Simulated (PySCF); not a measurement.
Can point charges reproduce the dipole moment of `C[SiH2]O[SiH2][SiH3]`?

Coordinates (GFN2-xTB, Å) and charges (e) from the PBE0/pcSseg-1 density (PySCF):

| atom | x | y | z | Mulliken | IAO | Hirshfeld | ESP-fitted |
| --- | --- | --- | --- | --- | --- | --- | --- |
| C1 | -2.829 | -0.091 | -0.364 | -0.6507 | -0.7445 | -0.2159 | -0.5744 |
| Si2 | -1.416 | 0.437 | 0.783 | +0.8734 | +1.0319 | +0.4146 | +0.8058 |
| O3 | -0.037 | -0.287 | 0.338 | -0.7196 | -0.8913 | -0.3060 | -0.4600 |
| Si4 | 1.196 | -0.964 | -0.475 | +0.6175 | +0.7508 | +0.3271 | +0.4833 |
| Si5 | 2.951 | 0.524 | -0.433 | +0.1228 | +0.2489 | +0.2110 | +0.1230 |
| H6 | -3.766 | 0.371 | -0.068 | +0.1360 | +0.1588 | +0.0441 | +0.1278 |
| H7 | -2.632 | 0.194 | -1.395 | +0.1396 | +0.1578 | +0.0441 | +0.1351 |
| H8 | -2.972 | -1.168 | -0.346 | +0.1401 | +0.1584 | +0.0448 | +0.1419 |
| H9 | -1.639 | -0.002 | 2.161 | -0.1325 | -0.1545 | -0.0866 | -0.1882 |
| H10 | -1.163 | 1.877 | 0.684 | -0.1367 | -0.1603 | -0.0895 | -0.1849 |
| H11 | 0.687 | -1.275 | -1.820 | -0.1087 | -0.1391 | -0.0845 | -0.1172 |
| H12 | 1.410 | -2.244 | 0.213 | -0.1042 | -0.1325 | -0.0823 | -0.1152 |
| H13 | 3.225 | 1.116 | 0.882 | -0.0517 | -0.0892 | -0.0693 | -0.0525 |
| H14 | 4.193 | -0.142 | -0.845 | -0.0679 | -0.1022 | -0.0790 | -0.0693 |
| H15 | 2.789 | 1.662 | -1.348 | -0.0574 | -0.0928 | -0.0728 | -0.0553 |

**Question.** What dipole does each set of charges give (1 e·Å = 4.803 D), and what does the density give?

**Answer.** The full density gives (-0.71, -0.17, -0.47) D, 0.87 D in size; dipole vectors point from the negative to the positive end.

```json
{"scheme": "Mulliken", "μx": "-0.10", "μy": "0.01", "μz": "-0.18", "size (D)": "0.20", "share of the full size (%)": "23", "angle to the full dipole (°)": "30"}
{"scheme": "IAO", "μx": "0.04", "μy": "0.10", "μz": "-0.28", "size (D)": "0.30", "share of the full size (%)": "35", "angle to the full dipole (°)": "71"}
{"scheme": "Hirshfeld", "μx": "-0.25", "μy": "-0.03", "μz": "-0.17", "size (D)": "0.30", "share of the full size (%)": "35", "angle to the full dipole (°)": "5"}
{"scheme": "ESP-fitted", "μx": "-0.72", "μy": "-0.18", "μz": "-0.49", "size (D)": "0.89", "share of the full size (%)": "102", "angle to the full dipole (°)": "1"}
```

**Question.** Which set comes closest?

**Answer.** Length of the difference vector: ESP-fitted 0.02 D, Hirshfeld 0.57 D, Mulliken 0.70 D, IAO 0.82 D. Closest: ESP-fitted. 

**Question.** What is left for the Hirshfeld atoms' own dipoles?

**Answer.** The shares of the density sum to the whole, so what Σ q r misses lies in dipoles about the nuclei. The atomic dipoles sum to (-0.71, -0.17, -0.47) − (-0.25, -0.03, -0.17) = (-0.46, -0.14, -0.30) D, 0.57 D in size.

**Question.** With the origin at the mean of the coordinates, (0.000, 0.001, -0.136) Å, which are the largest single terms, by size, of the ESP-fitted dipole along the direction of the full one?

**Answer.** C1 -6.78, Si2 +2.24, H8 +1.89, H6 +1.83, H7 +1.82 D; all 15 atoms together +0.89 D. The single terms depend on the origin, their sum doesn't.

**Question.** Give the size of the full dipole in other units.

**Answer.** 0.87 D = 0.343 au = 0.181 e·Å = 2.90 × 10⁻³⁰ C·m.

Geometry: GFN2-xTB; no solvent, vibrations or thermal averaging.

The run behind these numbers computed NMR shieldings as well. Time: 24 s wall; peak memory 0.73 GiB. Hardware: one thread, AMD EPYC 7R43 (x86_64), shared host with 256 logical CPUs at a one-minute load of 116.
